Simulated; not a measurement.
C4H12Zr (`[CH3][Zr]([CH3])([CH3])[CH3]`). Charge 0, multiplicity 1. Correlated methods include outer-core shells of Zr, which these sets cover unevenly. Zr takes the def2 core potential.

```xyz
17

C    -0.489   -1.750   -1.270
Zr    0.000    0.000    0.000
C    -0.791   -0.327    2.045
C    -0.920    1.821   -0.866
C     2.200    0.255    0.091
H     0.419   -2.219   -1.668
H    -1.036   -2.514   -0.703
H    -1.114   -1.461   -2.124
H    -1.502    0.460    2.327
H     0.015   -0.328    2.789
H    -1.314   -1.289    2.121
H    -0.160    2.574   -1.112
H    -1.628    2.282   -0.166
H    -1.468    1.591   -1.789
H     2.716   -0.518   -0.491
H     2.505    1.230   -0.309
H     2.566    0.192    1.124
```

Question: Give the diagnostics of a CCSD(T)/def2-TZVPP run (frozen core, the Gaussian-basis code of the program). (An estimate is asked.)

Answer: Computed: T1 = 0.0137, largest single amplitude 0.026, largest double 0.024, (T) share of the correlation energy 4.0 %, 10 CCSD cycles. The RHF solution is stable towards an unrestricted one. T1 lies under the customary mark of 0.02 for closed shells.
